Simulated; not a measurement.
input.yaml

```yaml
crystal:
  periodic: [false, false, false]
  atoms:
    - { symbol: Ge, position_ang: [0.0, 0.0, 0.0] }
    - { symbol: H, position_ang: [0.0, 0.0, 1.55] }
    - { symbol: H, position_ang: [1.4616, 0.0, -0.5162] }
    - { symbol: F, position_ang: [-0.7913, 1.3709, -0.5594] }
    - { symbol: Cl, position_ang: [-1.0456, -1.8115, -0.7393] }
basis:
  gaussian: { orbitals: def2-SVP }
hamiltonian:
  xc: revpbe
relax:
  f_tol: 0.02
  max_steps: 40
```

Command:

```bash
$ dft run input.yaml --threads 1 --pin off --max-ram 2048MiB --backend cpu --events-out ev --progress --plain --runs-dir out
```

Hardware: 1 thread of Arm Neoverse V1, with other jobs on the host.

Question: Roughly how long does this run take, and how much memory?

Answer: 11 s, with a peak of 0.14 GiB, for 5 ionic steps.
